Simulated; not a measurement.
Starting geometry of a relaxation: WHF5, start shape: trigonal prismatic.

```xyz
7

W      0.0292     0.0000     0.0254
H      1.5465     0.0000     1.3443
F     -0.8316     1.4910     1.5220
F     -0.8316    -1.4910     1.5220
F      1.7509     0.0000    -1.4713
F     -0.8316     1.4910    -1.4713
F     -0.8316    -1.4910    -1.4713
```
Charge 0, spin multiplicity 1.

Level of theory: B3LYP (VWN5)/def2-TZVP with def2 ECPs, restricted.

After 8 energy evaluations the energy has fallen by 9.10 eV and the intended bonds are there, in a shape that is distorted trigonal prismatic. The end point (Cs): minimum.

Final distances W1–H2 1.694 Å, W1–F3 1.855 Å, W1–F4 1.855 Å, W1–F5 1.857 Å, W1–F6 1.860 Å, W1–F7 1.860 Å; angles at W1 73, 80, 80, 81, 81, 83, 85, 85, 93, 129, 129, 131, 131, 142, 142°.

Spin–orbit coupling is left out, which matters for heavy atoms. Bonds are judged by distance (1.2 times the sum of covalent radii, 1.32 for bridging hydrogen, 1.5 where pieces are held stiffly; atoms across a flat four-ring of two O, N, S or halogen bridges, and doubly bridged s-block atoms, are not joined).
